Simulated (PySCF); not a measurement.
## A single-point calculation

[EuH2]+ (singlet in the valence; each metal's 4f electrons, 6 of them, lie in its core potential, out of spins and levels). PySCF 2.14.0, RKS PBE0, Eu lcecp-1-SVP with ECP52, H def2-SVP; non-relativistic Hamiltonian with scalar-relativistic core potentials where named; density fitting; no spin-orbit coupling. The geometry is an unrelaxed template.

```python
mol = gto.M(atom='''
Eu     0.00000     0.00000     0.00000
H      2.03090     0.00000     0.90890
H     -2.03090     0.00000     0.90890''',
    basis={'Eu': 'lcecp-1-SVP', 'H': 'def2-SVP'},
    ecp={'Eu': 'lcecp-1-SVP'},
    charge=1, spin=0)
mf = dft.RKS(mol, xc='PBE0')
mf.grids.atom_grid = (50, 194)  # f atoms: unpruned, at least (60, 302)
mf = mf.density_fit()  # fitting sets: Eu AutoAux, H def2-universal-JKFIT
mf.conv_tol = 1e-08; mf.max_cycle = 55
mf.kernel(dm0)  # dm0: free metal ions and neutral atoms
```

Run from Python with OMP_NUM_THREADS=2; the lines above give its settings. Where DIIS fails, smearing, a level shift and second-order steps follow.
It took 1.6 s on 2 threads of Arm Neoverse V1, on a shared host, peak memory 0.28 GiB.

(1) Where do the frontier levels lie, over both spins?

(2) What are the Mulliken charges and spins?

An lcecp potential fixes the number of 4f electrons, so in runs with it no electron can move into or out of that shell.

Answers

(1) HOMO -11.82 eV, LUMO -8.13 eV. The 4f levels lie in the core potential and are missing.

(2) 
```
atom  charge (e)  spin (e)
 Eu1       1.295     0.000
  H2      -0.147     0.000
  H3      -0.147     0.000
```
The spin of the 4f electrons in the core isn't counted.
